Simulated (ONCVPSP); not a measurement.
## Pseudopotential generation for Po (Z = 84): ONCV, PBE, scalar-relativistic.

Input for ONCVPSP 4.0.1:

```
# ATOM AND REFERENCE CONFIGURATION
# atsym  z   nc   nv     iexc    psfile
  Po 84.00   10    5        4      upf
#
#   n    l    f
    1    0    2.00
    2    0    2.00
    2    1    6.00
    3    0    2.00
    3    1    6.00
    3    2   10.00
    4    0    2.00
    4    1    6.00
    4    2   10.00
    4    3   14.00
    5    0    2.00
    5    1    6.00
    5    2   10.00
    6    0    2.00
    6    1    4.00
#
# PSEUDOPOTENTIAL AND OPTIMIZATION
# lmax
    3
#
#   l,   rc,      ep,       ncon, nbas, qcut
    0    1.30    0.00    3    6    8.40
    1    1.65    0.00    4    8   10.40
    2    1.90    0.00    4    8    7.20
    3    1.90    0.11    3    7    6.80
#
# LOCAL POTENTIAL
# lloc, lpopt,  rc(5),   dvloc0
    4    5    0.85    0.00
#
# VANDERBILT-KLEINMAN-BYLANDER PROJECTORs
# l, nproj, debl
    0    2    3.30
    1    2    2.40
    2    2    3.30
    3    3    1.70
#
# MODEL CORE CHARGE
# icmod, fcfact, rcfact
    1    0.15    0.00
#
# LOG DERIVATIVE ANALYSIS
# epsh1, epsh2, depsh
   -8.00    5.00    0.04
#
# OUTPUT GRID
# rlmax, drl
    6.00    0.01
#
# TEST CONFIGURATIONS
# ncnf
    4
# nvcnf
#   n    l    f
    5
    5    0    2.00
    5    1    6.00
    5    2   10.00
    6    0    2.00
    6    1    3.00
#
    5
    5    0    2.00
    5    1    6.00
    5    2   10.00
    6    0    2.00
    6    1    2.00
#
    5
    5    0    2.00
    5    1    6.00
    5    2   10.00
    6    0    2.00
    6    1    1.00
#
    5
    5    0    2.00
    5    1    6.00
    5    2   10.00
    6    0    2.00
    6    1    3.50
#
```

Command:

```bash
oncvpsp.x < Po.dat > Po.out
```

Resulting log (shortened: citation, most of the input echo, consistency checks and plot data are left out):

```
ONCVPSP  (Optimized Norm-Conservinng Vanderbilt PSeudopotential)
scalar-relativistic version 4.0.1

#   n    l    f        energy (Ha)
    1    0    2.00    -3.4283652E+03
    2    0    2.00    -6.1874724E+02
    2    1    6.00    -5.2761649E+02
    3    0    2.00    -1.5017038E+02
    3    1    6.00    -1.2423573E+02
    3    2   10.00    -9.8640120E+01
    4    0    2.00    -3.4926091E+01
    4    1    6.00    -2.6433518E+01
    4    2   10.00    -1.6865319E+01
    4    3   14.00    -6.3624023E+00
    5    0    2.00    -6.3175268E+00
    5    1    6.00    -3.9023360E+00
    5    2   10.00    -1.2211469E+00
    6    0    2.00    -6.2152201E-01
    6    1    4.00    -2.0660707E-01

Reference configufation results
  iterations    23
  all-electron total energy (Ha)   -2.21927148D+04

Begin loop to  construct optimized pseudo wave functions
and semi-local pseudopoentials for all angular momenta

Calculating optimized projector #   1

 for l=   0

    Fraction of norm inside rc  0.958901
    Optimizing pswf for qcut=   8.40 a_B^-1,  ecut=  35.28 Ha
    Residual kinetic energy error=  5.90D-05 Ha

    Energy error per electron        Cutoff
         Ha          eV             Ha
         0.01000     0.27211       22.83
         0.00100     0.02721       28.91
         0.00010     0.00272       34.08
         0.00001     0.00027       84.48

Calculating optimized projector #   2

 for l=   0

    Fraction of norm inside rc  0.104806
    Optimizing pswf for qcut=   8.40 a_B^-1,  ecut=  35.28 Ha
    Residual kinetic energy error=  1.07D-04 Ha

    Energy error per electron        Cutoff
         Ha          eV             Ha
         0.01000     0.27211       22.46
         0.00100     0.02721       29.73
         0.00010     0.00272       35.64
         0.00001     0.00027       76.42

Calculating optimized projector #   1

 for l=   1

    Fraction of norm inside rc  0.979584
    Optimizing pswf for qcut=  10.40 a_B^-1,  ecut=  54.05 Ha
    Residual kinetic energy error=  1.58D-08 Ha

    Energy error per electron        Cutoff
         Ha          eV             Ha
         0.01000     0.27211       16.59
         0.00100     0.02721       20.35
         0.00010     0.00272       23.79
         0.00001     0.00027       36.57

Calculating optimized projector #   2

 for l=   1

    Fraction of norm inside rc  0.096321
    Optimizing pswf for qcut=  10.40 a_B^-1,  ecut=  54.05 Ha
    Residual kinetic energy error=  1.44D-08 Ha

    Energy error per electron        Cutoff
         Ha          eV             Ha
         0.01000     0.27211       13.24
         0.00100     0.02721       17.42
         0.00010     0.00272       32.47
         0.00001     0.00027       40.48

   Wellstate for l =  2  n =  7
     eigenvalue =   2.0789
     asymptotic potential =   2.5789
     half-point radius =  3.5152

Calculating optimized projector #   1

 for l=   2

    Fraction of norm inside rc  0.934582
    Optimizing pswf for qcut=   7.19 a_B^-1,  ecut=  25.86 Ha
    Residual kinetic energy error=  5.80D-05 Ha

    Energy error per electron        Cutoff
         Ha          eV             Ha
         0.01000     0.27211       18.64
         0.00100     0.02721       22.01
         0.00010     0.00272       25.66
         0.00001     0.00027       59.30

Calculating optimized projector #   2

 for l=   2

    Fraction of norm inside rc  0.163283
    Optimizing pswf for qcut=   7.19 a_B^-1,  ecut=  25.86 Ha
    Residual kinetic energy error=  1.69D-04 Ha

    Energy error per electron        Cutoff
         Ha          eV             Ha
         0.01000     0.27211       18.87
         0.00100     0.02721       22.94
         0.00010     0.00272       27.63
         0.00001     0.00027       72.40

   Wellstate for l =  3  n =  5
     eigenvalue =   0.1100
     asymptotic potential =   0.6100
     half-point radius = 23.2075

   Wellstate for l =  3  n =  6
     eigenvalue =   1.8100
     asymptotic potential =   2.3100
     half-point radius =  3.3989

   Wellstate for l =  3  n =  7
     eigenvalue =   3.5100
     asymptotic potential =   4.0100
     half-point radius =  3.4441

Calculating optimized projector #   1

 for l=   3

    Fraction of norm inside rc  0.000338
    Optimizing pswf for qcut=   6.80 a_B^-1,  ecut=  23.09 Ha
    Residual kinetic energy error=  3.05D-08 Ha

    Energy error per electron        Cutoff
         Ha          eV             Ha
         0.01000     0.27211        0.29
         0.00100     0.02721        1.33
         0.00010     0.00272        7.44
         0.00001     0.00027       13.52

Calculating optimized projector #   2

 for l=   3

    Fraction of norm inside rc  0.327786
    Optimizing pswf for qcut=   6.80 a_B^-1,  ecut=  23.09 Ha
    Residual kinetic energy error=  7.29D-04 Ha

    Energy error per electron        Cutoff
         Ha          eV             Ha
         0.01000     0.27211       18.61
         0.00100     0.02721       22.63
         0.00010     0.00272       41.57
         0.00001     0.00027       74.76

Calculating optimized projector #   3

 for l=   3

    Fraction of norm inside rc  0.161415
    Optimizing pswf for qcut=   6.80 a_B^-1,  ecut=  23.09 Ha
    Residual kinetic energy error=  3.26D-03 Ha

    Energy error per electron        Cutoff
         Ha          eV             Ha
         0.01000     0.27211       21.04
         0.00100     0.02721       25.71
         0.00010     0.00272       46.64
         0.00001     0.00027       97.00

Construct Vanderbilt / Kleinmman-Bylander projectors

B matrix Hermiticity error, ll=   0
   1   2    1.7168E-03

  Orthonormal projector coefficients  2.6430E+01  4.0043E+00

B matrix Hermiticity error, ll=   1
   1   2    6.7392E-04

  Orthonormal projector coefficients  1.7855E+01  2.3029E+00

B matrix Hermiticity error, ll=   2
   1   2   -5.4005E-04

  Orthonormal projector coefficients  1.0379E+01 -2.8223E+00

B matrix Hermiticity error, ll=   3
   1   2    4.8242E-06
   1   3   -6.7303E-06
   2   3    2.0661E-04

  Orthonormal projector coefficients  5.9408E+00 -4.1934E+00 -2.6332E+00

Model core correction analysis
  based on d2Exc/dn_idn_j

d2excae - all-electron derivatives

   -3.229325D-02   -2.791067D-02   -1.774419D-02   -2.584795D-03
   -1.449278D-03
   -2.791155D-02   -2.728959D-02   -2.067959D-02   -3.203483D-03
   -1.325143D-03
   -1.775702D-02   -2.071673D-02   -2.096850D-02   -6.596016D-03
   -1.829083D-03
   -2.657297D-03   -3.468942D-03   -7.446394D-03   -9.899252D-03
   -3.188202D-03
   -1.500580D-03   -1.523609D-03   -2.596323D-03   -4.130220D-03
   -1.514932D-03

d2excps - pseudofunction derivatives with no core correction

   -5.217623D-02   -3.811426D-02   -1.951431D-02   -5.234627D-03
   -2.356513D-03
   -3.811665D-02   -3.395003D-02   -2.206435D-02   -4.631941D-03
   -1.990595D-03
   -1.952734D-02   -2.210157D-02   -2.269733D-02   -6.963467D-03
   -1.962179D-03
   -5.308098D-03   -4.897661D-03   -7.814681D-03   -1.017329D-02
   -3.294715D-03
   -2.408026D-03   -2.189187D-03   -2.729938D-03   -4.237737D-03
   -1.559831D-03

rms 2nd derivative error    5.223455E-03

Polynomial model core charge

d2excps - pseudofunction derivatives with core correction

   -2.901238D-02   -2.589362D-02   -1.636519D-02   -2.484662D-03
   -1.322548D-03
   -2.589445D-02   -2.563545D-02   -1.971790D-02   -3.226085D-03
   -1.302915D-03
   -1.637796D-02   -1.975496D-02   -2.207991D-02   -6.621839D-03
   -1.763962D-03
   -2.557133D-03   -3.491515D-03   -7.472323D-03   -9.816970D-03
   -3.167790D-03
   -1.373811D-03   -1.501299D-03   -2.531059D-03   -4.109993D-03
   -1.500601D-03

rms 2nd derivative error    1.069540E-03

Pseudoatom total energy -239.257864

Diagnostic tests using Vanderbilt-Kleinman-Bylander pseudopotentials
  1 or more projectors used as specified by nproj input data

   l    rcore       rmatch      e in        delta e   norm test  slope test

   0   1.3065892   1.3462601  -6.3175268   0.0000344   1.0003437   1.0003235
   0   1.3065892   1.3462601  -0.6215220   0.0000463   0.9999941   0.9999059

   1   1.6598097   1.7102052  -3.9023360   0.0000046   1.0002986   1.0002815
   1   1.6598097   1.7102052  -0.2066071   0.0000072   1.0000517   1.0000389

   2   1.9046355   1.9624643  -1.2211469  -0.0000074   1.0001868   1.0001929
   2   1.9046355   1.9624643   2.0788531   0.0000407   1.0001665   1.0001665

   3   1.9046355   1.9624643   0.1100000  -0.0000775   1.0000547   1.0000547
   3   1.9046355   1.9624643   1.8100000   0.0000055   1.0002275   1.0002275
   3   1.9046355   1.9624643   3.5100000  -0.0000878   1.0003652   1.0003652

 Testing for bound ghosts
   n   l    E NL Schr. Eq   E Basis Diag.   E Cutoff

   1   0       -6.317492       -6.317511     75.71
       0                       -0.962322     75.71  WARNING - GHOST(-)
   2   0       -0.621476       -0.585816     75.71

   2   1       -3.902331       -3.902330    111.02
   3   1       -0.206600       -0.171279    111.02

   3   2       -1.221154       -1.221147     95.52

 Testing for highly-localized positive-energy ghosts
       l    <radius>/rc     E Basis Diag.   E Cutoff

       1        0.833668        8.298889    111.02  WARNING - GHOST(+)

       2        0.869170        9.647410     95.52  WARNING - GHOST(+)

Test configuration 0

   n   l     f        eae           eps        diff
   1   0  2.0000-3428.36519398
   2   0  2.0000 -618.74723951
   2   1  6.0000 -527.61648548
   3   0  2.0000 -150.17037663
   3   1  6.0000 -124.23572545
   3   2 10.0000  -98.64011953
   4   0  2.0000  -34.92609120
   4   1  6.0000  -26.43351772
   4   2 10.0000  -16.86531935
   4   3 14.0000   -6.36240233
   5   0  2.0000   -6.31752685   -6.31749247    3.44D-05
   5   1  6.0000   -3.90233604   -3.90233143    4.62D-06
   5   2 10.0000   -1.22114687   -1.22115423   -7.36D-06
   6   0  2.0000   -0.62152201   -0.62147574    4.63D-05
   6   1  4.0000   -0.20660707   -0.20659987    7.20D-06

    Total energies and differences
      AE_ref= -2.21927148D+04  AE_tst= -2.21927148D+04  dif=  0.00D+00
      PS_ref= -2.39257864D+02  PS_tst= -2.39257864D+02  dif=  2.44D-12
      PSP excitation error= -2.44D-12

Test configuration 1

   n   l     f        eae           eps        diff
   1   0  2.0000-3428.68291415
   2   0  2.0000 -619.06399065
   2   1  6.0000 -527.93331510
   3   0  2.0000 -150.48677049
   3   1  6.0000 -124.55212578
   3   2 10.0000  -98.95649827
   4   0  2.0000  -35.24224456
   4   1  6.0000  -26.74964217
   4   2 10.0000  -17.18139820
   4   3 14.0000   -6.67842643
   5   0  2.0000   -6.63280312   -6.63336830   -5.65D-04
   5   1  6.0000   -4.21747003   -4.21781559   -3.46D-04
   5   2 10.0000   -1.53497339   -1.53500140   -2.80D-05
   6   0  2.0000   -0.91808496   -0.91806132    2.36D-05
   6   1  3.0000   -0.47664706   -0.47665340   -6.34D-06

    Total energies and differences
      AE_ref= -2.21927148D+04  AE_tst= -2.21923763D+04  dif=  3.38D-01
      PS_ref= -2.39257864D+02  PS_tst= -2.38919256D+02  dif=  3.39D-01
      PSP excitation error= -1.58D-04

Test configuration 2

   n   l     f        eae           eps        diff
   1   0  2.0000-3429.04764892
   2   0  2.0000 -619.42686590
   2   1  6.0000 -528.29633280
   3   0  2.0000 -150.84893176
   3   1  6.0000 -124.91429706
   3   2 10.0000  -99.31863676
   4   0  2.0000  -35.60388971
   4   1  6.0000  -27.11122131
   4   2 10.0000  -17.54288140
   4   3 14.0000   -7.03979636
   5   0  2.0000   -6.99256266   -6.99431159   -1.75D-03
   5   1  6.0000   -4.57681010   -4.57784476   -1.03D-03
   5   2 10.0000   -1.89159309   -1.89165777   -6.47D-05
   6   0  2.0000   -1.24831076   -1.24837240   -6.16D-05
   6   1  2.0000   -0.77750585   -0.77757233   -6.65D-05

    Total energies and differences
      AE_ref= -2.21927148D+04  AE_tst= -2.21917517D+04  dif=  9.63D-01
      PS_ref= -2.39257864D+02  PS_tst= -2.38294344D+02  dif=  9.64D-01
      PSP excitation error= -4.95D-04

Test configuration 3

   n   l     f        eae           eps        diff
   1   0  2.0000-3429.45095351
   2   0  2.0000 -619.82732026
   2   1  6.0000 -528.69699945
   3   0  2.0000 -151.24826226
   3   1  6.0000 -125.31364100
   3   2 10.0000  -99.71793826
   4   0  2.0000  -36.00237930
   4   1  6.0000  -27.50960077
   4   2 10.0000  -17.94110685
   4   3 14.0000   -7.43784136
   5   0  2.0000   -7.38798546   -7.39158604   -3.60D-03
   5   1  6.0000   -4.97144342   -4.97356639   -2.12D-03
   5   2 10.0000   -2.28184135   -2.28198256   -1.41D-04
   6   0  2.0000   -1.60358417   -1.60383930   -2.55D-04
   6   1  1.0000   -1.10179127   -1.10200890   -2.18D-04

    Total energies and differences
      AE_ref= -2.21927148D+04  AE_tst= -2.21908143D+04  dif=  1.90D+00
      PS_ref= -2.39257864D+02  PS_tst= -2.37356307D+02  dif=  1.90D+00
      PSP excitation error= -1.10D-03

Test configuration 4

   n   l     f        eae           eps        diff
   1   0  2.0000-3428.51740527
   2   0  2.0000 -618.89907000
   2   1  6.0000 -527.76834765
   3   0  2.0000 -150.32206913
   3   1  6.0000 -124.38742073
   3   2 10.0000  -98.79180551
   4   0  2.0000  -35.07769429
   4   1  6.0000  -26.58511047
   4   2 10.0000  -17.01689500
   4   3 14.0000   -6.51395725
   5   0  2.0000   -6.46880460   -6.46900275   -1.98D-04
   5   1  6.0000   -4.05357147   -4.05370341   -1.32D-04
   5   2 10.0000   -1.37188823   -1.37190489   -1.67D-05
   6   0  2.0000   -0.76481476   -0.76477429    4.05D-05
   6   1  3.5000   -0.33710931   -0.33710523    4.08D-06

    Total energies and differences
      AE_ref= -2.21927148D+04  AE_tst= -2.21925793D+04  dif=  1.35D-01
      PS_ref= -2.39257864D+02  PS_tst= -2.39122353D+02  dif=  1.36D-01
      PSP excitation error= -6.10D-05
```

Note: ghosts flagged at negative energy: s at -26.2 eV; GHOST(+) flagged for p at 225.8 eV, d at 262.5 eV. A true bound ghost makes a file unfit for plane-wave use.

The run took about 5.6 s on one core of a shared server CPU.
